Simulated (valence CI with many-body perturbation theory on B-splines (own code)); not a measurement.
**Forbidden lines of Hs⁵⁷⁺**

Calculated by relativistic CI+MBPT: five valence electrons over a frozen Dirac-Fock core [Kr] 4d10, a basis of 7 s, 7 p, 7 d, 7 f, 4 g, 2 h functions for each j, with the one-electron correlation potential Σ1, the two-electron term Σ2, the three-electron term Σ3, Breit, model QED; selected CI, second order for the rest, scaled by the run's own slope (own B-spline code, finite nucleus).

No measured spectrum was set against this ion. As an estimate, large intervals hold to a few tenths of a per cent, small ones and those within an open d or f shell to about a per cent. Among the levels kept, up to 950 cm⁻¹ of a level comes from second order outside the variational space, and about a tenth of that is noise between levels of different J, which matters for small intervals. Only levels of the ground parity were solved; by the run's estimate the other parity begins above the list, which can be wrong where configurations are misplaced. The start configuration was taken from a lighter ion of the sequence.

Lines 1 to 50 of 120 in falling wavelength, among levels below 184.71 eV, chosen from the decays that carry over 1 % of a level's rate. Wavelengths and rates use the calculated energies. Electric multipoles are in the length gauge, E1 and E2 with the static RPA response of the core. S is in atomic units (e²a₀⁴ for E2 and M2, e²a₀⁶ for E3), for M1 in squared Bohr magnetons. Weak lines are less certain than strong ones. Lines between different terms over intervals too small for the method are left out, as are lines whose strength nearly cancels.

Levels are named by their leading jj configuration (3d3/2^4 stands for four electrons in 3d with j = 3/2), which in mixed levels can hold well under half, so a name can repeat and another be missing. Letters in brackets count levels of one name in rising energy.

```csv
λ vac (Å),Upper,Lower,Type,A (s⁻¹),S (a.u.)
15770,(4f5/2^4 4f7/2) J=13/2,(4f5/2^4 4f7/2) J=11/2 [a],M1,2.91e+00,5.91e+00
11040,(4f5/2^3 4f7/2^2) J=17/2 [b],(4f5/2^3 4f7/2^2) J=15/2 [b],M1,6.07e+00,5.45e+00
7741,(4f5/2^4 4f7/2) J=11/2 [a],(4f5/2^4 4f7/2) J=9/2 [a],M1,3.00e+01,6.20e+00
5013,(4f5/2^4 4f7/2) J=1/2,(4f5/2^4 4f7/2) J=3/2 [a],M1,3.30e+02,3.08e+00
3963,(4f5/2^4 4f7/2) J=9/2 [b],(4f5/2^4 4f7/2) J=7/2 [b],M1,2.39e+02,5.52e+00
3243,(4f5/2^4 4f7/2) J=13/2,(4f5/2^4 4f7/2) J=15/2,M1,2.38e+02,4.22e+00
3184,(4f5/2^4 4f7/2) J=11/2 [b],(4f5/2^4 4f7/2) J=9/2 [b],M1,2.77e+02,3.98e+00
2974,(4f5/2^3 4f7/2^2) J=21/2,(4f5/2^3 4f7/2^2) J=17/2 [a],E2,3.31e-07,1.51e-06
2934,(4f5/2^3 4f7/2^2) J=19/2,(4f5/2^3 4f7/2^2) J=17/2 [a],M1,4.94e+02,9.25e+00
2432,(4f5/2^3 4f7/2^2) J=17/2 [b],(4f5/2^3 4f7/2^2) J=17/2 [a],M1,1.75e+01,1.68e-01
2325,(4f5/2^4 4f7/2) J=5/2 [b],(4f5/2^4 4f7/2) J=7/2 [b],M1,6.70e+02,1.87e+00
1958,(4f5/2^4 4f7/2) J=9/2 [b],(4f5/2^4 4f7/2) J=11/2 [a],M1,4.77e+02,1.33e+00
1719,(4f5/2^3 4f7/2^2) J=17/2 [b],(4f5/2^3 4f7/2^2) J=15/2 [a],M1,1.36e+01,4.60e-02
1715,(4f5/2^4 4f7/2) J=9/2 [a],(4f5/2^4 4f7/2) J=7/2 [a],M1,3.70e+03,6.92e+00
1639,(4f5/2^3 4f7/2^2) J=13/2 [c],(4f5/2^3 4f7/2^2) J=11/2 [a],M1,1.98e+03,4.53e+00
1563,(4f5/2^4 4f7/2) J=9/2 [b],(4f5/2^4 4f7/2) J=9/2 [a],M1,6.12e+02,8.67e-01
1313,(4f5/2^4 4f7/2) J=11/2 [b],(4f5/2^4 4f7/2) J=13/2,M1,1.59e+03,1.60e+00
1274,(4f5/2^3 4f7/2^2) J=5/2 [c],(4f5/2^3 4f7/2^2) J=3/2 [a],M1,4.59e+03,2.11e+00
1212,(4f5/2^4 4f7/2) J=11/2 [b],(4f5/2^4 4f7/2) J=11/2 [a],M1,7.33e+02,5.81e-01
1197,(4f5/2^4 4f7/2) J=7/2 [b],(4f5/2^4 4f7/2) J=5/2 [a],M1,8.34e+03,4.24e+00
1068,(4f5/2^3 4f7/2^2) J=15/2 [c],(4f5/2^3 4f7/2^2) J=15/2 [a],M1,2.10e+03,1.52e+00
1048,(4f5/2^4 4f7/2) J=11/2 [b],(4f5/2^4 4f7/2) J=9/2 [a],M1,3.50e+02,1.79e-01
1030,(4f5/2^4 4f7/2) J=7/2 [b],(4f5/2^4 4f7/2) J=7/2 [a],M1,4.76e+03,1.54e+00
846.1,(4f5/2^4 4f7/2) J=5/2 [b],(4f5/2^4 4f7/2) J=3/2 [a],M1,4.92e+03,6.63e-01
833.1,(4f5/2^4 4f7/2) J=3/2 [b],(4f5/2^4 4f7/2) J=1/2,M1,4.74e+02,4.06e-02
817.8,(4f5/2^4 4f7/2) J=9/2 [b],(4f5/2^4 4f7/2) J=7/2 [a],M1,3.45e+03,7.00e-01
792.5,(4f5/2^4 4f7/2) J=7/2 [c],(4f5/2^4 4f7/2) J=5/2 [b],M1,4.17e+03,6.16e-01
789.9,(4f5/2^4 4f7/2) J=5/2 [b],(4f5/2^4 4f7/2) J=5/2 [a],M1,4.38e+03,4.81e-01
714.4,(4f5/2^4 4f7/2) J=3/2 [b],(4f5/2^4 4f7/2) J=3/2 [a],M1,8.75e+02,4.73e-02
714.0,(4f5/2^4 4f7/2) J=5/2 [b],(4f5/2^4 4f7/2) J=7/2 [a],M1,3.43e+03,2.78e-01
694.7,(4f5/2^4 4f7/2) J=7/2 [c],(4f5/2^4 4f7/2) J=9/2 [b],M1,2.14e+03,2.13e-01
673.9,(4f5/2^4 4f7/2) J=3/2 [b],(4f5/2^4 4f7/2) J=5/2 [a],M1,8.13e+02,3.69e-02
637.8,(4f5/2^3 4f7/2^2) J=13/2 [a],(4f5/2^4 4f7/2) J=11/2 [b],M1,6.53e+03,8.79e-01
591.0,(4f5/2^4 4f7/2) J=7/2 [c],(4f5/2^4 4f7/2) J=7/2 [b],M1,1.09e+03,6.66e-02
566.8,(4f5/2^3 4f7/2^2) J=7/2 [a],(4f5/2^4 4f7/2) J=9/2 [b],M1,1.01e+04,5.47e-01
553.4,(4f5/2^3 4f7/2^2) J=11/2 [a],(4f5/2^4 4f7/2) J=9/2 [b],M1,1.66e+04,1.25e+00
540.3,(4f5/2^3 4f7/2^2) J=9/2 [b],(4f5/2^4 4f7/2) J=11/2 [b],M1,1.73e+04,1.01e+00
536.4,(4f5/2^3 4f7/2^2) J=5/2 [b],(4f5/2^4 4f7/2) J=5/2 [b],M1,2.74e+04,9.40e-01
534.5,(4f5/2^3 4f7/2^2) J=3/2 [b],(4f5/2^4 4f7/2) J=3/2 [b],M1,4.01e+04,9.07e-01
495.8,(4f5/2^3 4f7/2^2) J=7/2 [a],(4f5/2^4 4f7/2) J=7/2 [b],M1,6.44e+04,2.33e+00
480.9,(4f5/2^4 4f7/2) J=7/2 [c],(4f5/2^4 4f7/2) J=9/2 [a],M1,4.45e+03,1.47e-01
478.7,(4f5/2^3 4f7/2^2) J=3/2 [b],(4f5/2^4 4f7/2) J=5/2 [b],M1,5.34e+04,8.68e-01
469.4,(4f5/2^3 4f7/2^2) J=7/2 [b],(4f5/2^4 4f7/2) J=9/2 [b],M1,7.29e+03,2.24e-01
461.9,(4f5/2^3 4f7/2^2) J=9/2 [b],(4f5/2^4 4f7/2) J=9/2 [b],M1,1.33e+05,4.85e+00
459.7,(4f5/2^3 4f7/2^2) J=9/2 [a],(4f5/2^4 4f7/2) J=9/2 [a],M1,7.34e+04,2.64e+00
456.6,(4f5/2^3 4f7/2^2) J=15/2 [a],(4f5/2^4 4f7/2) J=13/2,M1,5.29e+04,2.99e+00
454.5,(4f5/2^3 4f7/2^2) J=9/2 [d],(4f5/2^4 4f7/2) J=11/2 [b],M1,2.82e+04,9.83e-01
453.7,(4f5/2^3 4f7/2^2) J=11/2 [c],(4f5/2^4 4f7/2) J=11/2 [b],M1,2.43e+05,1.01e+01
443.6,(4f5/2^3 4f7/2^2) J=11/2 [a],(4f5/2^4 4f7/2) J=13/2,M1,5.83e+03,2.26e-01
437.1,(4f5/2^3 4f7/2^2) J=9/2 [c],(4f5/2^4 4f7/2) J=9/2 [b],M1,8.31e+03,2.57e-01
```

The calculation behind this took 6.2 min of wall time on one thread of Intel Xeon at 2.3 GHz. The host was shared, so the time is rough.
